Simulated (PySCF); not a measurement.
GaH5O3, neutral, multiplicity 1. Atoms are numbered in the order given.

```xyz
9

Ga     0.3118     0.3660     0.0000
H      1.7438     0.9819     0.0000
O     -0.7261     0.2313     1.4834
H     -0.4451     0.7337     2.2521
O     -0.7261     0.2313    -1.4834
H     -0.4451     0.7337    -2.2521
O      0.2283    -1.7470     0.0000
H     -0.3641    -1.7592    -0.7748
H     -0.3641    -1.7592     0.7748
```

Geometry optimised at PBE0-D3(BJ)/def2-SVP. The structure was generated by enumeration; whether it is a known compound was not checked. The values are those of a single conformer.

Calculation: IEF-PCM-ωB97X/def2-SVP in PySCF.

The values are the electrostatic part of the solvation free energy, E(continuum) − E(gas) at the gas-phase geometry, in a cavity of scaled van der Waals radii (PySCF's table); cavitation and dispersion terms are not included. A continuum can't describe solvent molecules that bind to the metal. In vacuum the orbital gap is 13.14 eV. The dipole moment in vacuum is 0.95 D.

**Question.** Estimate the values in water (ε = 78.36), acetone (ε = 20.49), 1-octanol (ε = 9.86). (An estimate is asked for; the answer gives what the named calculation found.)

**Answer.** 
| solvent | ε | ΔG(elec) (kcal/mol) | dipole (D) | gap (eV) |
|---|---|---|---|---|
| water | 78.36 | -10.2 | 1.17 | 13.36 |
| acetone | 20.49 | -9.6 | 1.15 | 13.35 |
| 1-octanol | 9.86 | -8.8 | 1.13 | 13.33 |
